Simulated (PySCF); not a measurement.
Vertical excitation energies

Species: trans-Zr(OMe2)2F4, C4H12F4O2Zr (singlet state).
Bonds: Zr1–O2, Zr1–O11, Zr1–F20, Zr1–F21, Zr1–F22, Zr1–F23, O2–C3, O2–C4, O11–C12, O11–C13. Hydrogens: H5, H6, H7 on C3; H8, H9, H10 on C4; H14, H15, H16 on C12; H17, H18, H19 on C13.

Level of theory: TDDFT CAM-B3LYP/def2-SVPD, vertical, gas phase, core orbitals frozen in the response, def2 core potentials past Kr (PySCF 2.14.0, density-fitted response routines). Geometry: PBE0-D3(BJ)/def2-SVP; no solvent, vibrations or thermal averaging. Spin–orbit coupling is left out. The geometry optimisation had not met its thresholds, so the values belong to a structure short of the stationary point.

```csv
state,E (eV),λ (nm),f,|μ| (D),"main configurations (H = HOMO, L = LUMO)"
S1,7.94,156.2,0.023,0.87,"H→L+1 (62%), H→L (29%)"
S2,8.15,152.2,0.0073,0.49,"H-1→L+1 (69%), H-1→L (8%)"
S3,8.22,150.9,0.016,0.72,"H→L (32%), H→L+2 (26%), H→L+1 (11%)"
S4,8.27,149.9,0.053,1.30,"H-1→L (40%), H-1→L+2 (12%), H-1→L+3 (11%)"
S5,8.30,149.4,0.0011,0.19,"H-2→L+1 (59%), H-2→L (14%)"
S6,8.34,148.6,0.013,0.64,H→L+3 (77%)
S7,8.41,147.3,0.071,1.49,"H-1→L+3 (64%), H-1→L+2 (9%), H-2→L+3 (8%)"
S8,8.51,145.8,0.019,0.76,"H-2→L+3 (66%), H-1→L+3 (9%)"
S9,8.55,145.0,0.0025,0.28,"H-3→L+1 (38%), H-3→L (13%), H-4→L+1 (8%)"
S10,8.61,144.0,0.0013,0.20,"H-4→L+1 (48%), H-4→L+3 (19%), H-3→L+1 (8%)"
```

Triplets, Tamm–Dancoff:

```json
{"state": "T1", "E (eV)": "7.79", "λ (nm)": "159.2", "main configurations (H = HOMO, L = LUMO)": "H→L+1 (45%), H→L (37%)"}
{"state": "T2", "E (eV)": "7.92", "λ (nm)": "156.5", "main configurations (H = HOMO, L = LUMO)": "H→L+1 (21%), H→L+2 (16%), H→L+9 (11%)"}
{"state": "T3", "E (eV)": "7.96", "λ (nm)": "155.8", "main configurations (H = HOMO, L = LUMO)": "H-1→L+1 (33%), H-1→L+3 (16%), H→L+3 (15%)"}
{"state": "T4", "E (eV)": "8.01", "λ (nm)": "154.8", "main configurations (H = HOMO, L = LUMO)": "H-1→L (28%), H-1→L+2 (22%)"}
```

The lowest singlet lies at 7.94 eV (156 nm, vacuum ultraviolet) and is weak; its leading configuration is HOMO→LUMO+1 (62%). The strongest level in the table is S7 at 8.41 eV (147 nm, f = 0.071). For S1 the Löwdin share of zirconium is at most 5% in HOMO and 58% in LUMO+1. Of the 10 states listed, 6 reach f = 0.01 and none stays under 0.0005. Orbital energies (eV): HOMO-3 -11.69, HOMO-2 -11.45, HOMO-1 -10.51, HOMO -10.41, LUMO 0.85, LUMO+1 0.94, LUMO+2 1.09. The listed states span 0.68 eV, and the widest gap between neighbours is 0.21 eV (S1 to S2). Singlets were solved by full linear response, triplets in the Tamm–Dancoff approximation.

Cost: the TDDFT CAM-B3LYP/def2-SVPD run behind this (23 atoms in its input) took 3.1 min of wall time on 2 threads of Intel Xeon Platinum 8259CL, with a peak memory of 3 GiB. The host was shared with other jobs.
